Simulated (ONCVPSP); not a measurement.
# Pseudopotential generation for barium (Ba): ONCV, PBEsol, scalar-relativistic.

Input for ONCVPSP 4.0.1:

```
# ATOM AND REFERENCE CONFIGURATION
# atsym  z   nc   nv     iexc    psfile
  Ba 56.00   11    1  -116133      upf
#
#   n    l    f
    1    0    2.00
    2    0    2.00
    2    1    6.00
    3    0    2.00
    3    1    6.00
    3    2   10.00
    4    0    2.00
    4    1    6.00
    4    2   10.00
    5    0    2.00
    5    1    6.00
    6    0    2.00
#
# PSEUDOPOTENTIAL AND OPTIMIZATION
# lmax
    2
#
#   l,   rc,      ep,       ncon, nbas, qcut
    0    3.35    0.00    4    7    2.10
    1    2.60    0.05    4    9    3.70
    2    3.40    0.17    3    6    2.50
#
# LOCAL POTENTIAL
# lloc, lpopt,  rc(5),   dvloc0
    4    5    1.65    0.00
#
# VANDERBILT-KLEINMAN-BYLANDER PROJECTORs
# l, nproj, debl
    0    3    1.70
    1    3    3.50
    2    2    3.50
#
# MODEL CORE CHARGE
# icmod, fcfact, rcfact
    1    0.60    0.00
#
# LOG DERIVATIVE ANALYSIS
# epsh1, epsh2, depsh
   -2.00    5.00    0.02
#
# OUTPUT GRID
# rlmax, drl
    6.00    0.01
#
# TEST CONFIGURATIONS
# ncnf
    4
# nvcnf
#   n    l    f
    1
    6    0    1.00
#
    1
    6    0    1.50
#
    2
    6    0    1.00
    6    1    1.00
#
    2
    6    0    0.00
    5    2    1.00
#
```

Command:

```bash
oncvpsp.x < Ba.dat > Ba.out
```

Resulting log (shortened: citation, most of the input echo, consistency checks and plot data are left out):

```
ONCVPSP  (Optimized Norm-Conservinng Vanderbilt PSeudopotential)
scalar-relativistic version 4.0.1

#   n    l    f        energy (Ha)
    1    0    2.00    -1.3686473E+03
    2    0    2.00    -2.1633971E+02
    2    1    6.00    -1.9402081E+02
    3    0    2.00    -4.5658240E+01
    3    1    6.00    -3.8504165E+01
    3    2   10.00    -2.8107911E+01
    4    0    2.00    -8.9515678E+00
    4    1    6.00    -6.6434598E+00
    4    2   10.00    -3.2930724E+00
    5    0    2.00    -1.2385809E+00
    5    1    6.00    -6.8873623E-01
    6    0    2.00    -1.1931909E-01

Reference configufation results
  iterations    26
  all-electron total energy (Ha)   -8.13236184D+03

Begin loop to  construct optimized pseudo wave functions
and semi-local pseudopoentials for all angular momenta

   Wellstate for l =  0  n =  8
     eigenvalue =   1.5807
     asymptotic potential =   2.0807
     half-point radius =  5.5509

   Wellstate for l =  0  n = 10
     eigenvalue =   3.2807
     asymptotic potential =   3.7807
     half-point radius =  6.1468

Calculating optimized projector #   1

 for l=   0

    Fraction of norm inside rc  0.180366
    Optimizing pswf for qcut=   2.10 a_B^-1,  ecut=   2.20 Ha

optimize: ERROR ps0norm > uunorm, code will stop
```

The run stopped because the continuity conditions at rc already need more norm inside rc than the all-electron wave has, so norm conservation cannot be met.

The run took about 0.72 s on one core of a shared server CPU.
